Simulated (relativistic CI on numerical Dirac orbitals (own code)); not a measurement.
Computed by Dirac-Coulomb-Breit CI, KLI orbitals optimised for each configuration, QED by a radiative potential, unscaled Slater integrals (own radial code, finite nucleus).

The strongest absorption lines from the ground level of an ion, among the configurations computed and to levels below about 677 eV (vacuum wavelength in nm, gf): 2.4564 (0.17), 3.4656 (1.3), 4.1279 (0.1), 4.4812 (1.4), 5.0060 (3), 5.4636 (10), 6.7591 (0.52), 7.4423 (0.00059).

**Question.** Which ion is it?
A. Md XXIV
B. Db XXVI
C. Db XXVIII
D. Bh XXX

**Answer.** C. Db XXVIII has 78 electrons and the ground level 5s2.5p6.5d10 1S_0; the strongest line goes to 5s2.5p6.5d9.5f 1P°_1. The pattern of lines fixes the number of electrons, and along that sequence the line energies rise steadily with the charge (about as its square where n changes within one kind of shell, about linearly where n is kept but much faster in heavy ions where fine structure, which grows about as Z⁴, sets the gap, and irregularly where shells cross), which fixes Z. Configurations outside the model, such as inner-shell arrays, can give stronger lines. At this charge energies of transitions that change n are usually good to better than 1 %, and those within a shell (Δn = 0) to a few per cent.

LS names give the leading component of a level, which can be under half, so a name can repeat, a term be missing and a line seem to break the LS rules.

Time and hardware: the run behind this took 1.5 s (wall time) on one thread of Arm Neoverse N1. The host was shared with other jobs, which can slow a run.
